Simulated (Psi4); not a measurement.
C4H12Cl2In2, singlet, geometry from GFN2-xTB (such geometries of metal compounds can be far from the true shape) (all electrons, no relativity), with bond 18-17 at 2.0 times its length; TPSS/STO-3G (Psi4).

Psi4 was given this input:
```
memory 2 GB

molecule mol {
0 1
  In    1.890962   -0.004881    0.010054
  In   -1.889913    0.004712   -0.009136
  Cl    0.004101    1.691396   -0.004087
  C     2.476775   -0.008245    2.152260
  H     2.945778   -0.957346    2.402569
  H     1.573168    0.123747    2.744838
  H     3.169306    0.806158    2.352076
  C     2.504888   -0.004358   -2.124240
  H     3.151695   -0.855016   -2.326504
  H     3.031311    0.919056   -2.355580
  H     1.603127   -0.075733   -2.729942
  Cl   -0.003799   -1.691978   -0.002805
  C    -2.497765    0.012194    2.126949
  H    -3.208675   -0.788534    2.317135
  H    -2.950329    0.969968    2.374702
  H    -1.603493   -0.139346    2.728977
  C    -2.489530    0.002205   -2.147251
  H    -3.540378   -1.844780   -2.614035
  H    -1.584527    0.072960   -2.748125
  H    -3.135159    0.852796   -2.353631
}

set basis sto-3g
set reference rks
set scf_type pk
set guess sap

energy('tpss')
print_variables()
```

It wrote (shortened):

```
   => Loading Basis Set <=

    Name: STO-3G
    Role: ORBITAL
    Keyword: BASIS

         ---------------------------------------------------------
                                   SCF
               by Justin Turney, Rob Parrish, Andy Simmonett
                          and Daniel G. A. Smith
                              RKS Reference
         ---------------------------------------------------------

  ==> Geometry <==

    Molecular point group: c1
    Full point group: C1

    Geometry (in Angstrom), charge = 0, multiplicity = 1:

       Center              X                  Y                   Z               Mass
    ------------   -----------------  -----------------  -----------------  -----------------
         IN           1.892320813911    -0.002264674492     0.010754455393   114.903878776000
         IN          -1.888554186089     0.007328325508    -0.008435544607   114.903878776000
         CL           0.005459813911     1.694012325508    -0.003386544607    34.968852682000
         C            2.478133813911    -0.005628674492     2.152960455393    12.000000000000
         H            2.947136813911    -0.954729674492     2.403269455393     1.007825032230
         H            1.574526813911     0.126363325508     2.745538455393     1.007825032230
         H            3.170664813911     0.808774325508     2.352776455393     1.007825032230
         C            2.506246813911    -0.001741674492    -2.123539544607    12.000000000000
         H            3.153053813911    -0.852399674492    -2.325803544607     1.007825032230
         H            3.032669813911     0.921672325508    -2.354879544607     1.007825032230
         H            1.604485813911    -0.073116674492    -2.729241544607     1.007825032230
         CL          -0.002440186089    -1.689361674492    -0.002104544607    34.968852682000
         C           -2.496406186089     0.014810325508     2.127649455393    12.000000000000
         H           -3.207316186089    -0.785917674492     2.317835455393     1.007825032230
         H           -2.948970186089     0.972584325508     2.375402455393     1.007825032230
         H           -1.602134186089    -0.136729674492     2.729677455393     1.007825032230
         C           -2.488171186089     0.004821325508    -2.146550544607    12.000000000000
         H           -3.539019186089    -1.842163674492    -2.613334544607     1.007825032230
[...]
   @RKS iter  10: -12437.50601936355088   -1.22980e-03   3.31016e-04 ADIIS/DIIS
   @RKS iter  11: -12437.50660929461083   -5.89931e-04   2.04684e-04 ADIIS/DIIS
   @RKS iter  12: -12437.50705552264117   -4.46228e-04   1.90652e-05 DIIS
   @RKS iter  13: -12437.50705913747515   -3.61483e-06   7.78051e-06 DIIS
   @RKS iter  14: -12437.50705940216176   -2.64687e-07   6.67884e-06 DIIS
   @RKS iter  15: -12437.50705991122959   -5.09068e-07   2.19336e-07 DIIS
  Energy and wave function converged.

  ==> Post-Iterations <==

   Electrons on quadrature grid:
      Ntotal   =  167.9999907872 ; deviation = -9.213e-06

    Orbital Energies [Eh]
    ---------------------

    Doubly Occupied:

[...]
    Virtual:

[...]
    Final Occupation by Irrep:
              A
    DOCC [    84 ]
    NA   [    84 ]
    NB   [    84 ]

  @RKS Final Energy: -12437.50705991122959

   => Energetics <=

    Nuclear Repulsion Energy =           1909.4240283565613936
    One-Electron Energy =              -21020.6628764864108234
    Two-Electron Energy =                7069.2028718450201268
    DFT Exchange-Correlation Energy =    -395.4710836264025602
    Empirical Dispersion Energy =           0.0000000000000000
    VV10 Nonlocal Energy =                  0.0000000000000000
    Total Energy =                     -12437.5070599112295895

Computation Completed

Properties will be evaluated at   0.000000,   0.000000,   0.000000 [a0]

Properties computed using the SCF density matrix

 Multipole Moments:

 ------------------------------------------------------------------------------------
     Multipole            Electronic (a.u.)      Nuclear  (a.u.)        Total (a.u.)
 ------------------------------------------------------------------------------------

 L = 1.  Multiply by 2.5417464519 to convert [e a0] to [Debye]
 Dipole X            :          0.7753867           -0.5615364            0.2138503
 Dipole Y            :          1.2017858           -0.9144882            0.2872976
 Dipole Z            :          0.3438156           -0.2186744            0.1251412
 Magnitude           :                                                    0.3793840

 ------------------------------------------------------------------------------------

  Variable Map:
  ----------------------------------------------------------------------------
[...]
  Array Variable Map:
  ----------------------------------------------------------------------------
[...]
[...]
```
